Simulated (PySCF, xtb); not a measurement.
C3H5N3, SMILES C(#N)/N=C\CN.

GFN2-xTB in xtb at its own geometry gives an orbital gap of 2.23 eV and a dipole moment of 5.18 D.

Geometry optimised at B3LYP-D3(BJ)/def2-SVP. The structure was generated by enumeration; whether it is a known compound was not checked. The values are those of a single conformer.

Problem. What does PySCF with HF/def2-TZVP give? (An estimate is asked for; the answer gives what the named calculation found.)

Solution. gap 12.87 eV (levels -11.09 and 1.78 eV), dipole 5.73 D.
